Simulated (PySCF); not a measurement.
Geometry:
| atom | x (Å) | y (Å) | z (Å) |
| --- | --- | --- | --- |
| Al1 | 0.464 | 0.704 | -1.692 |
| S2 | 0.434 | 0.651 | 0.703 |
| C3 | 0.983 | -1.066 | 0.866 |
| C4 | -1.361 | 0.468 | 0.845 |
| H5 | 0.466 | -1.682 | 0.118 |
| H6 | 0.796 | -1.418 | 1.889 |
| H7 | 2.062 | -1.067 | 0.664 |
| H8 | -1.709 | -0.265 | 0.105 |
| H9 | -1.622 | 0.168 | 1.868 |
| H10 | -1.791 | 1.453 | 0.622 |
| F11 | 2.088 | 0.653 | -2.049 |
| F12 | -0.409 | 2.086 | -2.009 |
| F13 | -0.370 | -0.738 | -1.906 |

Calculated, not measured (PySCF): PBE0-D3(BJ)/def2-SVP structure, shielding tensors at B3LYP/pcSseg-1 (pcSseg-2 on Al) (GIAO). In vacuum, a single conformation, fast rotation and ring inversion assumed for equivalent nuclei, relativity neglected.

References, each an isolated molecule treated in the same way: 13C and 1H vs TMS; 27Al vs [Al(H2O)6]3+; 33S against CS2; CFCl3 for 19F.

```json
{"atoms": "H5/H6/H7/H8/H9/H10", "nucleus": "1H", "count": "6", "δ (ppm)": "2.43"}
{"atoms": "F11/F12/F13", "nucleus": "19F", "count": "3", "δ (ppm)": "-194.1"}
{"atoms": "Al1", "nucleus": "27Al", "count": "1", "δ (ppm)": "?"}
{"atoms": "C3/C4", "nucleus": "13C", "count": "2", "δ (ppm)": "22.7"}
{"atoms": "S2", "nucleus": "33S", "count": "1", "δ (ppm)": "?"}
```

Complete the table.

Answers


- Al1: 68.7 ppm, aluminium bonded to 3 F, S
- S2: -80 ppm, sulfur bonded to 2 C, Al

Shifts are as computed, not scaled to solution data. Of 1309 compounds with measured shifts, 239 miss one by over three times the rms of a fit or turn the order of signals round; such compounds aren't used in these exercises. The averaged F atoms aren't alike in the static structure (σ from 359 to 380 ppm); the average presumes fast exchange among these sites. Unscaled 19F shifts against computed CFCl3 carry errors that often reach 10 to 50 ppm.

The B3LYP/pcSseg-1 Al:pcSseg-2 NMR shielding run behind this (13 atoms in its input) took 36 s of wall time on one thread of Intel Xeon at 2.7 GHz, with a peak memory of 0.99 GiB. The host was shared, so the time is rough.
